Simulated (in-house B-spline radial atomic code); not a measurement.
# Binding energies in No2+

NIST's tabulated ground configuration is [Rn] 5f14; each binding energy is the energy of the ion with one electron taken from that subshell, relaxed, less that of the parent. Level of theory: Dirac-Kohn-Sham B3LYP, spherical fractional occupations, Fermi nucleus of rms radius 5.89892 fm; calculated with a B-spline radial code for spherical atoms. Energies include first-order Breit, QED and recoil terms. Caution: exact exchange at fractional occupations of open shells leaves self-interaction of up to several eV.

```csv
subshell,X-ray name,binding energy (eV),-ε (eV),relaxation (eV)
1s,K,149547,149666.9,-830.2
2s,L1,29169.1,29169.0,-154.6
2p1/2,L2,28323.9,28268.9,-209.4
2p3/2,L3,21860.5,21781.1,-158.8
3s,M1,7631.9,7623.0,-43.0
3p1/2,M2,7214.7,7200.8,-47.8
3p3/2,M3,5688.9,5663.5,-42.1
3d3/2,M4,5042.5,5002.5,-52.2
3d5/2,M5,4754.4,4712.2,-50.6
4s,N1,2079.5,2070.9,-17.5
4p1/2,N2,1881.5,1872.2,-17.7
4p3/2,N3,1463.6,1450.2,-17.1
4d3/2,N4,1152.8,1137.5,-17.5
4d5/2,N5,1079.7,1063.4,-17.5
4f5/2,N6,670.2,651.3,-18.9
4f7/2,N7,649.9,630.5,-18.9
5s,O1,499.4,493.0,-8.7
5p1/2,O2,415.8,409.3,-8.5
5p3/2,O3,306.2,298.3,-8.8
5d3/2,O4,183.7,175.6,-8.4
5d5/2,O5,167.7,159.2,-8.5
6s,P1,87.15,81.16,-6.44
6p1/2,P2,61.44,55.64,-6.13
6p3/2,P3,44.43,38.62,-5.90
5f5/2,-,31.39,23.86,-7.43
5f7/2,-,29.05,21.46,-7.44
```

Relaxation = -ε minus the binding energy without Breit, QED and recoil terms. With a density functional, K lines can miss by some tenths of a per cent, more in light atoms.

Emission lines follow as differences of binding energies, with λ = 12398.42 eV·Å / E:

```tsv
line	holes	energy (eV)	wavelength (Å)
K-L3	1s → 2p3/2	127686.7	0.0971
K-L2	1s → 2p1/2	121223.3	0.10228
K-M3	1s → 3p3/2	143858.3	0.086185
L3-M5	2p3/2 → 3d5/2	17106.1	0.7248
L2-M4	2p1/2 → 3d3/2	23281.4	0.53255
L1-M3	2s → 3p3/2	23480.2	0.52804
L3-M1	2p3/2 → 3s	14228.6	0.87137
L2-N4	2p1/2 → 4d3/2	27171.1	0.45631
M5-N7	3d5/2 → 4f7/2	4104.5	3.0207
M4-N6	3d3/2 → 4f5/2	4372.3	2.8357
```

Problem. What screening constant σ does Moseley's law, E = (3/4)·13.6057 eV·(Z - σ)², need for K-L3?

Solution. σ = -9.86.

Moseley's non-relativistic formula needs a falling, then negative, screening constant for heavy elements, because relativity binds the 1s electron more strongly than the formula allows.

Problem. What does it cost to remove both a 3d3/2 and a 5d3/2 electron?

Solution. 5249 eV, which is 22.81 eV more than the two single binding energies together.

Problem. What does it cost to remove both a 5s and a 5p3/2 electron?

Solution. 826.67 eV, which is 21.04 eV more than the two single binding energies together.

Problem. What does it cost to remove both a 5d3/2 and a 6s electron?

Solution. 287.13 eV, which is 16.29 eV more than the two single binding energies together.

Timing: 40 timed runs behind this needed 1.4 to 1.9 s of wall time each (median 1.5 s), on one thread (processor not recorded).
